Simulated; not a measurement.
CH8ClInSiSn, SMILES `[CH3][SnH2][SiH2][InH][Cl]`. Charge 0, multiplicity 1. Sn, In: def2 effective core potential. Geometry: relaxed with PBE0-D4/def2-TZVP. It is one conformer, not always the lowest.

```xyz
13

C     0.538    2.154   -0.113
Sn   -0.197    0.595   -1.377
Si    0.441   -1.694   -0.396
In   -0.843   -2.024    1.782
Cl   -0.792    0.020    2.980
H     0.165    1.998    0.899
H     0.197    3.120   -0.485
H     1.627    2.137   -0.103
H     0.442    0.745   -2.960
H    -1.904    0.672   -1.489
H     1.889   -1.708   -0.040
H     0.191   -2.819   -1.339
H    -1.753   -3.196    2.640
```

Question: What is the dipole moment at B3LYP/def2-TZVPP? (An estimate is asked.)

Answer: The calculation gave: 2.30 D, with components (0.58, -1.48, -1.66) D in this frame, pointing from negative to positive charge.

Question: And with PBE, r2SCAN, ωB97M-V? (An estimate is asked.)

Answer: The calculation gave: PBE 2.10 D, r2SCAN 2.24 D, ωB97M-V 2.35 D.

Question: Give the Mulliken charges with B3LYP, ωB97M-V, r2SCAN in def2-TZVPP. (Estimate.)

Answer: the program gave:
| atom | B3LYP | ωB97M-V | r2SCAN |
| --- | --- | --- | --- |
| C1 | -0.56 | -0.60 | -0.47 |
| Sn2 | 0.61 | 0.44 | 0.55 |
| Si3 | -0.12 | -0.11 | -0.11 |
| In4 | 0.60 | 0.48 | 0.61 |
| Cl5 | -0.43 | -0.40 | -0.43 |
| H6 | 0.14 | 0.15 | 0.12 |
| H7 | 0.12 | 0.14 | 0.10 |
| H8 | 0.12 | 0.14 | 0.10 |
| H9 | -0.13 | -0.09 | -0.13 |
| H10 | -0.14 | -0.09 | -0.13 |
| H11 | -0.05 | 0.00 | -0.05 |
| H12 | -0.05 | 0.00 | -0.06 |
| H13 | -0.12 | -0.07 | -0.11 |

B3LYP here is the variant with VWN-RPA as its local correlation; programs differ in this.

Wall-clock times of runs on this molecule (13 atoms): PBE0-D4/def2-TZVPP single point, 2.3 s; B97M-V/def2-TZVPP single point, 3.9 s; wB97M-V/def2-TZVPP single point, 6 s; PBE0-D4/def2-TZVP vibrational analysis, 2.5 min; PBE0-D4/def2-TZVP relaxation, 3.6 min. They ran on one NVIDIA H100 GPU, with 2 threads of AMD EPYC 7R13. The hosts and some GPUs were shared, so the times are rough. The program was a development build.
